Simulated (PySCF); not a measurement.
Computed IR spectrum (relative IR intensity) of a molecule C₆H₆O. The structure is a stationary point at PBE-D3(BJ)/def2-SVP. The values are those of a single conformer. Level of theory: PBE-D3(BJ)/def2-SVP (PySCF). No scaling factor is applied to the harmonic values.

ν (cm⁻¹): 129 (vw), 170 (w), 295 (w), 588 (m), 626 (vw), 641 (w), 684 (m), 903 (w), 925 (m), 1056 (s), 1160 (m), 1232 (m), 1298 (m), 1353 (vw), 1392 (w), 1399 (w), 1405 (w), 2148 (w), 2946 (m), 2979 (m), 3006 (w), 3043 (w), 3068 (w), 3406 (vs) (against the strongest line: vs over 80 %, s over 45 %, m over 15 %, w over 4 %, vw less)

Problem. Which molecule gave these data?
A. C#C[C@@H]1CCC1=O
B. C#CC1(C=O)CC1
C. C#CC1=C(C)CO1
D. C#C[C@@H]1OC=C1C

Solution. C, C#CC1=C(C)CO1
